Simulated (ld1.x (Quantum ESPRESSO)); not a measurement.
## Building the PAW potential for Zr (Z = 40) (PBE, scalar-relativistic).

The input file (ld1.x (Quantum ESPRESSO) 7.5):

```
&input
   title='Zr', zed=40., rel=1, dft='PBE', iswitch=3,
   config='[Kr] 4d2 5s2 5p0',
   nld=3, rlderiv=3.70, eminld=-2.0, emaxld=5.0, deld=0.02
 /
 &inputp
   pseudotype=3, lpaw=.true., tm=.true., lloc=-1, rcloc=1.95,
   nlcc=.true., new_core_ps=.true.,
   which_augfun='PSQ', rmatch_augfun_nc=.true.,
   file_pseudopw='Zr.UPF', file_wfcaegen='ae.wfc', file_wfcncgen='nc.wfc', file_beta='beta', file_chi='chi', file_wfcusgen='us.wfc'
 /
6
5S  1  0   2.00   0.00  2.00  2.60  0.0
5S  1  0   0.00   2.60  2.00  2.60  0.0
5P  2  1   0.00   0.00  2.75  3.40  0.0
5P  2  1   0.00   2.90  2.75  3.40  0.0
4D  3  2   2.00   0.00  0.45  0.50  0.0
4D  3  2   0.00   0.20  0.45  0.50  0.0
 &test
   configts(1)='4d2 5s2 5p0'
 /
```

Command:

```bash
ld1.x < Zr.in > Zr.out
```

Resulting log (shortened: banner, matrices, multipoles, cross overlaps and the repeated all-electron block are left out):

```
[... start of the log left out ...]

     Required augmentation: PSQ   radius:    3.400000

     Q pseudized with Bessel functions
     Expected ecutrho=    1813.8047 due to l1=  2   l2=  2

     Estimated PAW energy = -230.586080 Ryd

     ------------------- End of pseudopotential generation -------------------

     Computing logarithmic derivative in   3.68728

       Warning: n=3, l=2 expected 0 nodes, found 1
       Setting wfc to zero for this iteration
       (This warning will only be printed once per wavefunction)

       Zero norm: self consistency problem; state:  1 (l=  2, j=0.0)

       Warning: n=1, l=0 expected 0 nodes, found 1
       Setting wfc to zero for this iteration
       (This warning will only be printed once per wavefunction)

       Zero norm: self consistency problem; state:  2 (l=  0, j=0.0)
       Zero norm: self consistency problem; state:  1 (l=  2, j=0.0)
       Zero norm: self consistency problem; state:  2 (l=  0, j=0.0)
       Zero norm: self consistency problem; state:  1 (l=  2, j=0.0)
       Zero norm: self consistency problem; state:  2 (l=  0, j=0.0)

 %%%%%%%%%%%%%%%%%%%%%%%%%%%%%%%%%%%%%%%%%%%%%%%%%%%%%%%%%%%%%%%%%%%%%%%%%%%%%%
     Error in routine run_pseudo (1):
     Errors in PS-KS equation
 %%%%%%%%%%%%%%%%%%%%%%%%%%%%%%%%%%%%%%%%%%%%%%%%%%%%%%%%%%%%%%%%%%%%%%%%%%%%%%

     stopping ...
```

The run stopped because the pseudo-atom solver did not find the valence states with the expected number of nodes, which is the usual sign of a ghost state.

The run took about 0.95 s on one core of a shared server CPU.
